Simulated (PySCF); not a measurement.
Radial density of Fm⁵⁹⁺ (fermium, charge +59)

UHF, [Kr] 4d5, high-spin 6S determinant. Computed with PySCF 2.14 in an even-tempered Gaussian basis (17 s from 8.9 bohr⁻², ratio 2.5; 11 p from 12 bohr⁻², ratio 2.5; 8 d from 12 bohr⁻², ratio 2.5; 4 f from 51 bohr⁻², ratio 2.7; 3 g from 76 bohr⁻², ratio 2.7), with no relativity, point nucleus.

```
r (bohr)  4πr²ρ (e/bohr)  4πr²(ρα − ρβ)
0.000282          0.6818         0.0000
0.000473           1.856         0.0000
0.000796           4.924         0.0000
 0.00134           12.50        -0.0001
 0.00225           29.46        -0.0001
 0.00379           61.39        -0.0003
 0.00637           104.4        -0.0001
  0.0107           130.3         0.0059
  0.0180           122.2         0.0900
  0.0303           152.2         0.9107
  0.0510           184.2         5.2110
  0.0858           158.7         9.8486
   0.144           140.3        -0.0863
   0.243           68.51        22.2167
   0.408           23.88         7.4009
   0.687          0.1651         0.0611
```

A non-relativistic calculation at this Z misses sizeable relativistic shifts. Spin-orbit coupling, which splits the p, d and f shells strongly at this Z, is absent. Spin-orbit coupling is strong in this species (close to jj coupling), so the high-spin LS determinant is a model state, not a physical level.

Problem. Where is the radial spin density 4πr²(ρα − ρβ) most negative, and why is it negative at all?

Solution. Around r = 0.144 bohr, down to -0.0863 e/bohr: exchange with the open shell polarises the paired shells in an unrestricted calculation.
